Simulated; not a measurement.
Eu V, configuration [Xe] 4f5.

Calculated with a radial shooting solver on a logarithmic mesh with Libxc functionals: scalar-relativistic Kohn-Sham, exchange-only PBE, spin-polarised, spherical densities, finite nucleus; open shells are filled with parallel spins first (spin-orbit coupling, left out, can overturn this in heavy ions); Fermi nuclear charge, rms radius 5.1115 fm.

Energy parts (hartree):
total: -10837.0005
kinetic: 11612.3011
electron-nucleus: -26308.5504
Hartree: 4096.1991
exchange: -236.9504

Orbitals (lengths in bohr, moments of r in powers of bohr; <r^-3> diverges for s and p1/2):
orbital  occ.  eigenvalue (hartree)  <r^-3>      <r>
1s up       1             -1779.191       -  0.02232
1s down     1             -1779.191       -  0.02232
2s up       1             -293.7565       -  0.09512
2s down     1             -293.7552       -  0.09512
2p up       3             -261.9508   10780  0.08390
2p down     3             -261.9499   10780  0.08390
3s up       1             -66.19714       -   0.2497
3s down     1             -66.12195       -   0.2495
3p up       3             -56.29793    2243   0.2482
3p down     3             -56.22308    2247   0.2480
3d up       5             -43.04596   303.5   0.2261
3d down     5             -42.98851   304.1   0.2259
4s up       1             -14.72841       -   0.5644
4s down     1             -14.54527       -   0.5644
4p up       3             -11.45876   502.4   0.5967
4p down     3             -11.27675   501.7   0.5967
4d up       5              -6.89923   57.12   0.6473
4d down     5              -6.71907   56.94   0.6481
5s up       1              -3.26292       -    1.312
5s down     1              -3.16981       -    1.329
5p up       3              -2.40784   80.70    1.492
5p down     3              -2.33852   76.29    1.516
4f up       5              -1.95121   8.125   0.8170
4f down     0              -1.78618   7.911   0.8388
5d up       0              -1.34116   5.918    1.987
5d down     0              -1.30758   5.477    2.031
6s up       0              -1.15634       -    2.894
6s down     0              -1.14040       -    2.927

The highest occupied level is 4f up at -53.095 eV. The electron density at the nucleus is 6.058e+05 e/bohr^3 (large components only). The density falls to 0.001 e/bohr^3 at r = 3.15 bohr.

The run behind this took 0.26 s of wall time on one thread (processor not recorded).
